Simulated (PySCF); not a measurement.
C₂H₄O₂, charge +1, doublet, at a GFN2-xTB geometry (a state made from the parent by changing its charge; the spin is typed, not shown lowest).

Input for PySCF:
```python
from pyscf import gto, scf, mcscf
import numpy

mol = gto.Mole()
mol.atom = '''
    C    -1.319766   -0.344230    0.111752
    C     0.167568    0.076777   -0.039654
    O     1.015533   -0.615998    0.592310
    O     0.218260    1.028028   -0.766258
    H    -2.008857    0.289392   -0.456207
    H    -1.370942   -1.367201   -0.280520
    H    -1.540742   -0.241669    1.181152
    H     1.963382   -0.372050    0.514574
'''
mol.basis = '6-31g'
mol.charge = 1
mol.spin = 1
mol.verbose = 4
mol.build()

mf = scf.ROHF(mol)
mf.kernel()
mc = mcscf.CASSCF(mf, 6, 5)
mc.fix_spin_(ss=0.75)
mc = mc.newton()
mc.kernel()
occ = numpy.linalg.eigvalsh(mc.fcisolver.make_rdm1(mc.ci, mc.ncas, mc.nelecas))[::-1]
ss = mc.fcisolver.spin_square(mc.ci, mc.ncas, mc.nelecas)[0]
print('natural occupations', occ.round(4), ' <S^2>', round(ss, 4))
```

Q: What is the computed nuclear repulsion energy (CASSCF(5,6)/6-31G run with PySCF)?

A: 122.4814 Eh

Q: Estimate the SCF-reference Mulliken (on the basis functions themselves) charges in atom order that CASSCF(5,6)/6-31G returns for this input.

A: C1 -0.52, C2 0.76, O3 -0.57, O4 -0.08, H5 0.29, H6 0.30, H7 0.30, H8 0.52

Q: Predict the natural occupations of the active orbitals from CASSCF(5,6)/6-31G.

A: 1.98, 1.98, 1.00, 0.02, 0.02, 0.00

These values belong to the state on which the SCF converged, which isn't shown to be the lowest.
